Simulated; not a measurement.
Values are calculated unless marked as measured or tabulated.
All-electron atom: K VIII in [Ne] 3s1 3p1 (not the ground configuration).

Level of theory: scalar-relativistic Kohn-Sham, r2SCAN, spin-polarised, spherical densities, finite nucleus; open shells are filled with parallel spins first; meta-GGA in the generalised Kohn-Sham scheme; Fermi nuclear charge, rms radius 3.4349 fm (a radial shooting solver on a logarithmic mesh with Libxc functionals).

Energy parts (hartree):
total: -585.45807
kinetic: 589.27614
electron-nucleus: -1331.04743
Hartree: 186.16582
exchange-correlation: -29.85260

Orbitals (lengths in bohr, moments of r in powers of bohr; <r^-3> diverges for s and p1/2):
orbital,occ.,eigenvalue (hartree),<1/r>,<r^-3>
1s up,1,-135.3906,18.72,-
1s down,1,-135.3532,18.72,-
2s up,1,-18.24287,3.844,-
2s down,1,-18.21493,3.840,-
2p up,3,-15.50182,3.735,158.1
2p down,3,-15.45641,3.735,158.0
3s up,1,-5.49817,1.299,-
3s down,0,-4.99890,1.284,-
3p up,1,-4.75218,1.226,24.76

The highest occupied level is 3p up at -129.31 eV. The configuration is held as typed, so some empty levels lie below it. Summed over all electrons, <r^2> = 4.007 bohr^2, which gives a Langevin (diamagnetic) susceptibility term of -3.17 x 10^-6 cm^3/mol. Spin moment in Bohr magnetons: 2.

The run behind this needed 0.09 s on one thread (processor not recorded).
